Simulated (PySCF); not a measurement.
How PBE and PBE0 compare on the dipole moment of molecules with a metal or metalloid centre.

Values in D, from PySCF. Where two bases are given, the first is that of PBE. PBE0 is a level with its own limits.

| system | basis | PBE | PBE0 | PBE − PBE0 |
|---|---|---|---|---|
| Sn(SMe)4 singlet | def2-SVP | 0.07 | 0.07 | 0.00 |
| Ge(H)(Br)(Et)2 singlet | def2-SVP | 2.44 | 2.57 | -0.13 |
| Sn(F)(Cl)2(Et) singlet | def2-TZVP | 4.24 | 4.34 | -0.10 |
| Ge(H)(Cl)(Me)2 singlet | def2-TZVP | 2.62 | 2.71 | -0.09 |
| Sn(Cl)(Br)2(NH2) singlet | def2-TZVP | 2.47 | 2.51 | -0.03 |
| Te(Me)(GeH3) singlet | def2-TZVP | 1.08 | 1.14 | -0.06 |
| Ga2(mu-H)2(F)4 singlet | def2-TZVP | 0.00 | 0.00 | 0.00 |
| Si(Me)2(Cl)2 singlet | def2-TZVP | 2.36 | 2.44 | -0.09 |
| In(H)(Cl)(Vi) singlet | def2-TZVP | 3.18 | 3.32 | -0.13 |
| Cd(F)(Et) singlet | def2-TZVP | 3.53 | 3.58 | -0.05 |
| C[SiH2]/C=[CH]/[GeH3] singlet | def2-TZVP | 0.77 | 0.74 | 0.03 |
| Zn(Cl)(NH2) singlet | def2-TZVP | 2.38 | 2.41 | -0.03 |
| [SiH3]CC[Si](Cl)(Cl)Cl singlet | def2-TZVP | 1.36 | 1.46 | -0.10 |
| B(Me)(NH2)(NMe2) singlet | def2-SVP | 1.12 | 1.08 | 0.04 |
| B(F)(OH)(SeH) singlet | def2-TZVP | 1.58 | 1.63 | -0.05 |
| Sn(Cl)2(Br)(NH2) singlet | def2-TZVP | 2.67 | 2.71 | -0.04 |
| Sn(Cl)2(Br)2 singlet | def2-TZVP | 0.62 | 0.64 | -0.02 |
| Mg(F)(SiMe3) singlet | def2-TZVP | 2.73 | 2.64 | 0.09 |
| Al(All)(Me)(OMe) singlet | def2-SVP | 1.65 | 1.60 | 0.05 |
| Si(OH)3(NH2) singlet | def2-TZVP | 2.13 | 2.21 | -0.08 |
| B(Cl)2(Et) singlet | def2-TZVP | 1.41 | 1.50 | -0.09 |
| Pb(I)(SiH3) singlet | def2-TZVP | 3.11 | 3.42 | -0.31 |
| Al(Et)(Vi)(OH) singlet | def2-TZVP | 0.92 | 0.92 | 0.00 |
| Mo(O)2(OH)2 singlet | def2-TZVP | 1.44 | 1.45 | -0.01 |

The mean difference from PBE0 is -0.05 D (median -0.04) and the mean absolute one 0.07 D (median 0.05); PBE lies above in 5 and below in 19 of 24 cases. It is closest for Ga2(mu-H)2(F)4 singlet (0.00), Sn(SMe)4 singlet (0.00), Al(Et)(Vi)(OH) singlet (0.00) and furthest off for Pb(I)(SiH3) singlet (-0.31), In(H)(Cl)(Vi) singlet (-0.13), Ge(H)(Br)(Et)2 singlet (-0.13).
